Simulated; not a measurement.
C3H9Cl2NOZr, SMILES `CC[N](C)[Zr]([OH])([Cl])[Cl]`, one more setting.

```yaml
crystal:
  periodic: [false, false, false]
  atoms:
    - {symbol: C, position_ang: [1.816751, 0.085504, -1.252253]}
    - {symbol: C, position_ang: [1.262677, -0.102002, 0.151269]}
    - {symbol: N, position_ang: [-0.170615, -0.301900, 0.194103]}
    - {symbol: C, position_ang: [-0.642626, -1.555938, -0.355028]}
    - {symbol: Zr, position_ang: [-1.642959, 0.827806, 0.910349]}
    - {symbol: O, position_ang: [-0.823221, 2.406173, 1.585651]}
    - {symbol: Cl, position_ang: [-3.137567, 1.269818, -0.879836]}
    - {symbol: Cl, position_ang: [-2.744624, -0.420621, 2.602700]}
    - {symbol: H, position_ang: [1.654073, -0.796323, -1.874910]}
    - {symbol: H, position_ang: [2.893492, 0.265059, -1.210491]}
    - {symbol: H, position_ang: [1.344370, 0.939777, -1.742120]}
    - {symbol: H, position_ang: [1.759381, -0.956785, 0.633188]}
    - {symbol: H, position_ang: [1.499806, 0.778635, 0.754691]}
    - {symbol: H, position_ang: [-1.728751, -1.654839, -0.222537]}
    - {symbol: H, position_ang: [-0.451562, -1.640296, -1.430273]}
    - {symbol: H, position_ang: [-0.182720, -2.411211, 0.156130]}
    - {symbol: H, position_ang: [-0.705894, 3.267141, 1.979367]}
basis:
  gaussian: {orbitals: def2-TZVPP}
hamiltonian: {xc: {name: r2SCAN50}, dispersion: d3bjatm}
accuracy: high
output: {forces: true}
```

```sh
$ dft run in.yaml --threads 4 --pin off --events-out ev --progress --plain --max-ram 46080MiB --backend cuda --devices 0, --max-vram 37GiB
```

Output, abridged:

```
Functional definition: r2SCAN50
7417 factors; integrals over basis functions are off by at most 1.6e-7 eV
mean field evaluation 1: about -33111.1348 eV, gradient 7.7e1 eV
mean field evaluation 2: about -33094.3232 eV, gradient 1.2e2 eV
mean field evaluation 4: about -33122.9039 eV, gradient 4.8e0 eV
mean field evaluation 8: about -33123.1511 eV, gradient 1.0e0 eV
mean field evaluation 16: about -33123.1538 eV, gradient 5.1e-4 eV
mean field -33123.15381638 eV, -1217.2534510721 hartree, gradient 5.0e-8 eV, S^2 0.000000; 0 other end points of the search recorded, 0 dependent functions left out
reference -33123.15381763 eV, -1217.2534511177 hartree; 44, 44 occupied and 377, 377 virtual orbitals, 7417 factors
Total energy: -33123.36136447 eV, -1217.2610783237 hartree
Atom 0 at     1.816751     0.085504    -1.252253 Å, force     0.017797     0.005886    -0.059312 eV/Å
Atom 1 at     1.262677    -0.102002     0.151269 Å, force     0.002474    -0.037485     0.082682 eV/Å
Atom 2 at    -0.170615    -0.301900     0.194103 Å, force    -0.063768     0.017852    -0.000607 eV/Å
Atom 3 at    -0.642626    -1.555938    -0.355028 Å, force     0.034105    -0.029385    -0.020057 eV/Å
Atom 4 at    -1.642959     0.827806     0.910349 Å, force     0.398635     0.035160    -0.024412 eV/Å
Atom 5 at    -0.823221     2.406173     1.585651 Å, force    -0.093841     0.297808     0.145796 eV/Å
Atom 6 at    -3.137567     1.269818    -0.879836 Å, force     0.052603    -0.009985     0.078505 eV/Å
Atom 7 at    -2.744624    -0.420621     2.602700 Å, force     0.037406     0.059648    -0.066525 eV/Å
Atom 8 at     1.654073    -0.796323    -1.874910 Å, force     0.039126     0.262113     0.201775 eV/Å
Atom 9 at     2.893492     0.265059    -1.210491 Å, force    -0.329714    -0.055097    -0.006188 eV/Å
Atom 10 at     1.344370     0.939777    -1.742120 Å, force     0.134777    -0.258056     0.156018 eV/Å
Atom 11 at     1.759381    -0.956785     0.633188 Å, force    -0.161723     0.264641    -0.158056 eV/Å
Atom 12 at     1.499806     0.778635     0.754691 Å, force    -0.076290    -0.265274    -0.193259 eV/Å
Atom 13 at    -1.728751    -1.654839    -0.222537 Å, force     0.299753     0.040261    -0.028894 eV/Å
Atom 14 at    -0.451562    -1.640296    -1.430273 Å, force    -0.055865     0.039091     0.342610 eV/Å
Atom 15 at    -0.182720    -2.411211     0.156130 Å, force    -0.141525     0.277651    -0.156180 eV/Å
Atom 16 at    -0.705894     3.267141     1.979367 Å, force    -0.093951    -0.644830    -0.293895 eV/Å
Dipole moment:     0.749186     0.152116    -0.029221 e Å
```

Run time 15 s (4 threads of an AMD EPYC 7R13 on a shared host and a share of an NVIDIA H100 80 GB); peak host memory 1.9 GiB.
